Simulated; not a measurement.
Reactions of `O[SiH](Cl)[SiH](Cl)Cl`.

Calculated with an electronic-structure code (gas phase, PBE0-D4/def2-TZVP geometries, no zero-point term in ΔE). CCSD(T)/CBS is the MP2 limit (def2-TZVPP, def2-QZVPP) plus CCSD(T) − MP2 in def2-TZVPP, frozen cores. This one scheme is used for every species. def2 core potentials past Kr. For Br, Hf outer-core shells are correlated without core-valence functions, which leaves a few kJ/mol of doubt a bond. Scalar relativity is left out up to krypton. One conformer a species, not always the lowest.

Order these by ΔE at CCSD(T)/CBS, lowest first. (Estimate.)
A. `O[SiH](Cl)[SiH](Cl)Cl` + SiH₄ → `O[SiH]([SiH3])Cl` + `Cl[SiH2]Cl`
B. `O[SiH](Cl)[SiH](Cl)Cl` + `CS[SiH](F)Cl` → `CS[SiH](Cl)Cl` + `O[Si@H](Cl)[Si@H](F)Cl`
C. `O[SiH](Cl)[SiH](Cl)Cl` + `N=C(O)BN` → `O[SiH](Cl)[Si](O)(Cl)Cl` + `N=CBN`
D. `O[SiH](Cl)[SiH](Cl)Cl` + HBr → `O[SiH](Cl)Br` + `Cl[SiH2]Cl`
E. `O[SiH](Cl)[SiH](Cl)Cl` + `O[SiH](O)S` → `O[SiH](O)S[SiH](O)Cl` + `Cl[SiH2]Cl`
F. `O[SiH](Cl)[SiH](Cl)Cl` + `[F][Hf]([F])([F])[F]` → `O[Si@H](Cl)[Si@H](F)Cl` + `[F][Hf]([F])([F])[Cl]`
G. `O[SiH](Cl)[SiH](Cl)Cl` + H₂S → `O[SiH](S)Cl` + `Cl[SiH2]Cl`

D (-1.13 eV), C (-1.02 eV), E (-0.89 eV), G (-0.75 eV), F (-0.19 eV), A (-0.02 eV), B (+0.08 eV).

Largest T1 diagnostic: 0.016, for `[F][Hf]([F])([F])[F]`.

Wall-clock times of runs on species here: PBE0-D4/def2-TZVP vibrational analysis (14 runs), 2.9 s to 8.4 min each. They ran on 2 to 4 threads of various AMD EPYC and Arm Neoverse processors (where recorded). Some shared hosts; development build.
